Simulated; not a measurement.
The same path of ClGeH5OSi (9 atoms, charge 0, multiplicity 1) was run twice with different band settings. Lost on the way: Si2–H6. Made: O1–H6.

Method: RKS PBE0-D4/def2-mTZVP.

Relaxed end points:

```xyz
9
Properties=species:S:1:pos:R:3
O -1.812 0.239 0.984
Si -0.619 0.797 -0.003
Cl 0.414 2.351 0.915
Ge 0.980 -0.875 -0.555
H -1.554 -0.175 1.814
H -1.325 1.370 -1.170
H 0.306 -2.030 -1.317
H 1.596 -1.436 0.739
H 2.102 -0.287 -1.425
```

```xyz
9
Properties=species:S:1:pos:R:3
O -1.648 0.295 0.525
Si -0.477 1.091 -0.985
Cl 0.545 2.307 0.500
Ge 0.980 -0.853 -0.651
H -1.059 0.011 1.245
H -2.173 1.023 0.889
H 0.634 -2.080 -1.522
H 0.812 -1.309 0.832
H 2.474 -0.531 -0.851
```

Common settings: movable images 9; climbing image yes; spring 5.0 eV/Å²; optimiser quadratic models (default); force threshold 0.03 eV/Å; end points relaxed.

| run | start path | iteration limit |
| --- | --- | --- |
| 1 | through a guess of the saddle point | 36 |
| 2 | straight line | 31 |

(1) What does each run give, and how far can it be trusted?

## Answers

(1) Run 1: converged after 24 iterations, highest image 3.287 eV above the first end. The profile has 2 maxima (images 1, 6) with wells between them (image 3): this band takes more than one step, which may be the mechanism or a detour left from its start path. Neighbouring images differ by up to 1.8 eV, so the band resolves the path poorly. A vibrational analysis at the climbing image gives one clearly imaginary mode, 1575i cm⁻¹: a first-order saddle point.
Run 2: converged after 19 iterations, highest image 3.286 eV above the first end. The profile has 2 maxima (images 1, 6) with wells between them (image 3): this band takes more than one step, which may be the mechanism or a detour left from its start path. Neighbouring images differ by up to 1.7 eV, so the band resolves the path poorly. Another band between the same ends (9 images) ends at a top of the same energy, where a vibrational analysis finds 1 clearly imaginary mode.
The orbitals stay closed-shell, which can raise the energy where a bond breaks towards radicals; this wasn't checked here.

Wall times: PBE0-D4/def2-mTZVP relaxation (2 runs, 9 atoms), 40 s to 1.8 min each; PBE0-D4/def2-mTZVP vibrational analysis, 2.6 min; PBE0-D4/def2-mTZVP path search (2 runs, 9 atoms), 12 to 14 min each. They ran on 2 threads of Intel Xeon Platinum 8375C (Ice Lake). Launch command: `dft run input.yaml --threads 2 --pin off --max-ram 3072MiB --backend cpu --events-out ev --progress --plain --runs-dir out`. The times give a sense of scale, and aren't a controlled comparison. The hosts were shared, so the times are rough. The program was a development build.
